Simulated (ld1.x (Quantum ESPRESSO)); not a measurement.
U (Z = 92) ultrasoft: all-electron and pseudo phase curves

uranium, ultrasoft, made with ld1.x (Quantum ESPRESSO) 7.5 (LDA (PZ), scalar-relativistic). Core [Xe] 4f14 5d10, reference 5f3 6s2 6p6 6d2 7s1 7p0. Waves: 6s (bound): rcut 2.25, rcutus 2.50 bohr; 7s (bound): rcut 2.25, rcutus 2.50 bohr; 6p (bound): rcut 2.60, rcutus 2.85 bohr; 7p (bound, empty): rcut 2.60, rcutus 2.85 bohr; 6d (bound): rcut 2.35, rcutus 2.85 bohr; 6d channel at 0.8 Ry: rcut 2.35, rcutus 2.85 bohr; 5f (bound): rcut 1.00, rcutus 1.40 bohr; 5f channel at 0.15 Ry: rcut 1.00, rcutus 1.40 bohr. Local part: all-electron potential smoothed inside 1.40 bohr (lloc = -1). Core correction: none. Augmentation charge: PSQ, radius 0.80 bohr.

The phase is arctan(r·u′/u) with u = r·R(r), unwrapped; energies in Ry, scanned from -5 to 5 Ry. A pole is an energy at which the radial function vanishes at the test radius. The pseudo phase is shifted by a multiple of π to meet the all-electron one at the reference energy, and phase errors are pseudo minus all-electron; the curves can meet again beyond the range given. Levels narrower than the energy grid can be missing from the lists of poles.

**Question.** For each channel, where are the poles, and over which energies does the pseudopotential scatter like the atom?

**Answer.**

```json
{"channel": "s", "radius (bohr)": "3.11", "reference energy (Ry)": "-0.30", "poles, all-electron": "-3.43, 2.25", "poles, pseudo": "-3.43, 2.35", "unbroken range about the reference energy with phases within 0.05 rad": "below 4.2", "phase error 1 Ry above the reference energy (rad)": "+0.004"}
{"channel": "p", "radius (bohr)": "3.11", "reference energy (Ry)": "-0.08", "poles, all-electron": "-1.45, 3.95", "poles, pseudo": "-1.44", "unbroken range about the reference energy with phases within 0.05 rad": "-1.8 to 0.5", "phase error 1 Ry above the reference energy (rad)": "+0.332"}
{"channel": "d", "radius (bohr)": "3.11", "reference energy (Ry)": "-0.15", "poles, all-electron": "0.83", "poles, pseudo": "0.83, 3.71", "unbroken range about the reference energy with phases within 0.05 rad": "below 2.6", "phase error 1 Ry above the reference energy (rad)": "-0.000"}
{"channel": "f", "radius (bohr)": "3.11", "reference energy (Ry)": "-0.20", "poles, all-electron": "-0.09, 3.76", "poles, pseudo": "-0.09, 3.75", "unbroken range about the reference energy with phases within 0.05 rad": "the whole range", "phase error 1 Ry above the reference energy (rad)": "-0.000"}
```

Note: ghost state, extra bound levels that the all-electron valence spectrum of the same l lacks: s at -93.0 eV (p not tested). A true bound ghost makes a file unfit for plane-wave use. Its overlap operator is not positive definite in a basis up to 400 Ry (lowest eigenvalue p -0.28), so the file is unfit for use: the generalised eigenproblem breaks down once the basis is large enough, and its test numbers describe a broken file.

Phases in the d channel:

```tsv
E (Ry)	all-electron	pseudo
-5.00	1.422	1.422
-4.48	1.413	1.413
-3.96	1.402	1.401
-3.44	1.388	1.387
-2.92	1.369	1.369
-2.40	1.344	1.343
-1.88	1.305	1.305
-1.36	1.236	1.236
-0.84	1.071	1.071
-0.32	0.215	0.215
0.20	-1.275	-1.275
0.72	-1.542	-1.542
1.24	-1.654	-1.654
1.76	-1.745	-1.747
2.28	-1.869	-1.880
2.80	-2.153	-2.290
3.32	-3.267	-4.186
3.84	-4.241	-4.852
4.36	-4.483	-7.006
4.88	-4.583	-7.595
```

The phases are scanned on a grid, which can step over a narrow ghost, so a range of agreement may be shorter than given.

The calculation behind this took 2.1 s on one thread (processor not recorded).
